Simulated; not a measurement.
Consider the redistribution: `C[O][Ga]([Cl])[Cl]` + `C[Si](C)(N)S` → `C[O][Ga]([CH3])[Cl]` + `C[Si](N)(S)Cl`.

Program: an electronic-structure code. Geometries: PBE0-D4/def2-TZVP. ΔE: electronic, gas phase. CCSD(T)/CBS adds triple-zeta CCSD(T) − MP2 to the extrapolated MP2 energy (def2 sets, frozen cores). Functionals use def2-TZVPP. B3LYP here is the variant with VWN-RPA as its local correlation; programs differ in this. For Ga outer-core shells are correlated without core-valence functions, which leaves a few kJ/mol of doubt a bond. Scalar relativity is left out up to krypton. One conformer a species, not always the lowest.

`C[O][Ga]([Cl])[Cl]`:

Cartesian coordinates in Å:
```
C 0.443 0.512 1.127
O 0.668 -0.476 0.143
Ga -0.361 -0.696 -1.266
Cl -2.053 0.552 -1.566
Cl 0.119 -2.219 -2.644
H 0.327 0.029 2.101
H 1.308 1.180 1.172
H -0.450 1.117 0.934
```

`C[Si](C)(N)S`:

Z-matrix (Å, degrees):
```
C
Si 1 1.862
H 1 1.093 2 110.8
H 1 1.093 2 110.6 3 -120.4
H 1 1.093 2 110.9 3 119.4
C 2 1.862 1 112.2 3 177.9
N 2 1.717 1 108.7 3 57.5
S 2 2.166 1 109.2 3 -60.8
H 6 1.093 2 110.9 1 -177.8
H 6 1.093 2 110.6 1 -57.4
H 6 1.093 2 110.9 1 62.8
H 7 1.008 2 119.4 1 -48.1
H 7 1.008 2 119.5 1 170.6
H 8 1.344 2 95.6 1 -61.5
```

`C[O][Ga]([CH3])[Cl]`:

```xyz
11

C     1.892   -0.401   -0.075
O     1.164    0.141    0.996
Ga   -0.583    0.453    0.909
C    -1.710    0.101   -0.641
Cl   -1.319    1.274    2.741
H     2.688    0.290   -0.373
H     2.360   -1.343    0.231
H     1.280   -0.608   -0.964
H    -1.730   -0.969   -0.853
H    -2.726    0.446   -0.449
H    -1.316    0.615   -1.520
```

`C[Si](N)(S)Cl`:

```xyz
11

C    -1.091    0.418    0.947
Si    0.140    0.286   -0.431
N     0.421   -1.358   -0.770
S     2.015    1.227   -0.065
Cl   -0.602    1.383   -2.026
H    -2.031   -0.066    0.670
H    -1.299    1.466    1.166
H    -0.706   -0.060    1.851
H    -0.349   -2.008   -0.787
H     1.137   -1.617   -1.430
H     2.367    0.329    0.873
```

| level | ΔE (kJ/mol) | difference from CCSD(T)/CBS |
| --- | --- | --- |
| PBE-D4 | -1.2 | 0.3 |
| r2SCAN-D4 | 2.3 | 3.8 |
| PBE0-D4 | 1.8 | 3.3 |
| B3LYP-D4 | 1.8 | 3.3 |
| ωB97X-V | 2.9 | 4.4 |
| ωB97M-V | 0.4 | 1.9 |
| B2PLYP | 2.7 | 4.2 |
| PBE | -1.2 | 0.3 |
| r2SCAN | 2.1 | 3.6 |
| PBE0 | 1.7 | 3.2 |
| B3LYP | 2.1 | 3.6 |
| HF/def2-TZVPP | 15.7 | 17.2 |
| MP2/def2-TZVPP | 1.0 | 2.5 |
| SCS-MP2/def2-TZVPP | 3.8 | 5.3 |
| CCSD/def2-TZVPP | 5.7 | 7.2 |
| CCSD(T)/def2-TZVPP | 4.8 | 6.3 |
| HF/def2-QZVPP | 15.6 | 17.1 |
| MP2/def2-QZVPP | -2.7 | -1.2 |
| SCS-MP2/def2-QZVPP | 0.8 | 2.3 |
| HF/CBS(def2) | 15.6 | 17.1 |
| MP2/CBS(def2) | -5.3 | -3.8 |
| CCSD/CBS(def2) | -0.5 | 1.0 |
| CCSD(T)/CBS | -1.5 | 0 |

Largest T1 diagnostic among the species: 0.013.

In def2-TZVPP, CCSD(T) changes the Hartree–Fock value by −11.0 kJ/mol (the triples alone add −1.0 kJ/mol) and MP2 changes it by −14.8 kJ/mol.

CCSD(T)/CBS has its own doubt, a few kJ/mol and more with outer-core shells, so smaller differences from it don't rank the levels.

Wall times of runs on species here (8 to 14 atoms): PBE-D4/def2-TZVPP single point (4 runs), 1.2 to 3.6 s each; r2SCAN-D4/def2-TZVPP single point (4 runs), 1.9 to 7 s each; B3LYP-D4/def2-TZVPP single point (4 runs), 2.3 to 7.5 s each; wB97M-V/def2-TZVPP single point (4 runs), 4.7 to 17 s each; PBE0-D4/def2-TZVP relaxation (4 runs), 31 s to 2.1 min each; CCSD(T)/def2-TZVPP single point (4 runs), 85 s to 15 min each. They ran on 4 threads of various AMD EPYC, Arm Neoverse and Intel Xeon processors. The hosts were shared, so the times are rough. The program was a development build.
